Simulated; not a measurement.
All-electron atom: I II in [Kr] 4d10 5s2 5p4 (the NIST ground configuration). Method: Dirac Kohn-Sham, PBE, spin-unpolarised, spherical densities, point nucleus; open shells are shared between the two j in proportion to 2j + 1; speed of light set to 1370.36 atomic units (10 times the physical value, a model run); computed with a radial shooting solver on a logarithmic mesh with Libxc functionals.

Unscreened Slater integrals over Kohn-Sham orbitals (hartree). Large and small components are both included.

integral,value
"F0(5p3/2,5p3/2)",0.38494
"F2(5p3/2,5p3/2)",0.20684
"F0(5p3/2,5p1/2)",0.38501
"G2(5p3/2,5p1/2)",0.20688
"F0(5p3/2,5s1/2)",0.41334
"G1(5p3/2,5s1/2)",0.27757
"F0(5p3/2,4d5/2)",0.48534
"F2(5p3/2,4d5/2)",0.12767
"G1(5p3/2,4d5/2)",0.037525
"G3(5p3/2,4d5/2)",0.035216
"F0(5p1/2,5p1/2)",0.38509
"F0(5p1/2,5s1/2)",0.41343
"G1(5p1/2,5s1/2)",0.27770
"F0(5p1/2,4d5/2)",0.48551
"G3(5p1/2,4d5/2)",0.035256
"F0(5s1/2,5s1/2)",0.45068
"F0(5s1/2,4d5/2)",0.55591
"G2(5s1/2,4d5/2)",0.058663
"F0(4d5/2,4d5/2)",0.98810
"F2(4d5/2,4d5/2)",0.50098
"F4(4d5/2,4d5/2)",0.33270

Cost: the calculation behind this took 0.12 s of wall time on one thread (processor not recorded).
